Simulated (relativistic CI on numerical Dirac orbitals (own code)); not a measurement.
**Line list: Forbidden lines, Sg89+**

These numbers are calculated, not measured: Dirac-Coulomb-Breit CI, separate exchange-only KLI orbitals for each configuration, a model potential for QED, unscaled Slater integrals (own radial code, finite nucleus).

Configurations in the expansion (outside the closed core [Ne]): 3s2 3p5, 3s2 3p4 3d, 3s 3p6, 3s 3p5 3d, 3s 3p4 3d2, 3p6 3d, 3s2 3p4 4s, 3s2 3p3 3d 4p, 3s2 3p4 4p, 3s 3p4 3d 4s, 3p6 4s, 3s2 3p4 4d, 3s2 3p3 3d 4s, 3s2 3p2 3d2 4s, 3s 3p3 3d2 4s, 3s2 3p2 3d 4s2, 3s2 3p2 3d 4s 4p, 3s2 3p2 3d 4s 4d. Double excitations out of closed p, d and f shells are left out; levels of such configurations are missing from the list, as are those of other unlisted configurations, and high levels can miss mixing partners.

```tsv
λ vac (nm)	Lower	Upper	Type	A (s⁻¹)	log gf
0.42921	3s2 3p4 3d 2D_3/2 [2]	3s 3p4 3d2 4F_7/2 [40]	E2	1.15e+10	-3.60
0.43085	3s2 3p4 3d 4D_5/2 [3]	3s 3p4 3d2 4F_7/2 [40]	E2	6.81e+09	-3.82
0.56715	3s2 3p4 3d 4F_9/2 [8]	3s2 3p4 3d 2F_7/2 [34]	M1	2.81e+10	-2.96
0.57225	3s2 3p4 3d 2F_7/2 [7]	3s2 3p4 3d 2F_5/2 [29]	M1	5.22e+10	-2.81
0.57294	3s2 3p4 3d 2F_7/2 [7]	3s2 3p4 3d 2G_9/2 [28]	M1	7.50e+09	-3.43
0.57352	3s2 3p4 3d 4F_9/2 [8]	3s2 3p4 3d 2G_9/2 [28]	M1	3.30e+10	-2.79
0.57437	3s2 3p5 2P°_3/2 [1]	3s2 3p5 2P°_1/2 [13]	M1	8.12e+10	-3.10
0.57579	3s2 3p4 3d 4D_5/2 [3]	3s2 3p4 3d 2G_7/2 [18]	M1	5.72e+09	-3.64
0.57614	3s2 3p4 3d 2F_7/2 [4]	3s2 3p4 3d 2G_7/2 [18]	M1	3.45e+10	-2.86
0.57619	3s2 3p4 3d 2F_7/2 [4]	3s2 3p4 3d 4F_5/2 [17]	M1	5.52e+10	-2.78
0.57788	3s2 3p4 3d 2F_7/2 [7]	3s2 3p4 3d 4D_7/2 [26]	M1	2.50e+10	-3.00
0.57831	3s2 3p4 3d 4D_5/2 [3]	3s2 3p4 3d 4F_3/2 [16]	M1	5.62e+10	-2.95
0.57848	3s2 3p4 3d 4F_9/2 [8]	3s2 3p4 3d 4D_7/2 [26]	M1	3.23e+10	-2.89
0.57896	3s2 3p4 3d 2P_1/2 [9]	3s2 3p4 3d 2P_3/2 [27]	M1	3.58e+10	-3.14
0.57997	3s2 3p4 3d 2D_5/2 [10]	3s2 3p4 3d 2F_7/2 [34]	M1	9.34e+09	-3.42
0.58324	3s2 3p4 3d 2D_5/2 [10]	3s2 3p4 3d 2D_5/2 [32]	M1	2.45e+10	-3.12
0.58591	3s2 3p4 3d 2D_5/2 [10]	3s2 3p4 3d 2F_5/2 [29]	M1	2.70e+10	-3.08
0.58650	3s2 3p4 3d 2P_3/2 [11]	3s2 3p4 3d 2D_5/2 [32]	M1	2.41e+10	-3.13
0.58842	3s2 3p4 3d 2D_3/2 [6]	3s2 3p4 3d 4F_3/2 [16]	M1	2.33e+10	-3.32
0.59720	3s2 3p4 3d 2D_5/2 [12]	3s2 3p4 3d 4D_7/2 [26]	M1	2.45e+10	-2.98
```

Terms are leading LS components. Brackets give the number of a level in order of energy, since labels repeat. The list gives strong lines, with weight on those to low levels, among the lowest 200 of 2246 levels, so that lines to higher ones, which can be the strongest, are missing. Levels whose partners in the same complex of configurations lie outside the list can be far off, and so can their lines. Rates are taken at the computed energies, electric ones in the length gauge.

At this charge energies of transitions that change n are usually good to better than 1 %, and those within a shell (Δn = 0) to a few per cent.

LS names give the leading component of a level, which can be under half, so a name can repeat, a term be missing and a line seem to break the LS rules.

Timing: the calculation behind this needed 0.9 s on one thread of Intel Xeon 6975P-C (Granite Rapids). The host was shared with other jobs.
